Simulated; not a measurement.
The same ligand exchange along the group B, Ga, In.

Computed with an electronic-structure code on PBE0-D4/def2-TZVP structures; ΔE is electronic, products minus reactants. CBS: MP2 limit from def2 TZ/QZ plus the TZ coupled-cluster correction, frozen cores. This one scheme is used for every species. Elements past krypton have def2 core potentials. For Ga, In outer-core shells are correlated without core-valence functions, which leaves a few kJ/mol of doubt a bond. Scalar relativity is left out up to krypton. Each species was taken in one conformer, which may not be the lowest.

(1) Order these by ΔE at CCSD(T)/CBS, lowest first. (Best estimate.)
A. `CCB(F)S` + `CNC` → `CN(C)B(F)S` + `CC`
B. `C[CH2][In]([F])[SH]` + `CNC` → `C[N](C)[In]([F])[SH]` + `CC`
C. `C[CH2][Ga]([F])[SH]` + `CNC` → `C[N](C)[Ga]([F])[SH]` + `CC`

Largest T1 diagnostic: 0.015, for `C[N](C)[In]([F])[SH]`.

Results:

(1) A (-28.4 kcal/mol), C (-11.6 kcal/mol), B (-6.0 kcal/mol).

Wall-clock times of runs on species here: PBE0-D4/def2-TZVP vibrational analysis (5 runs), 20 s to 6.2 min each. They ran on 2 to 4 threads of Arm Neoverse V1 or Arm Neoverse V2 (where recorded). Some shared hosts; development build.
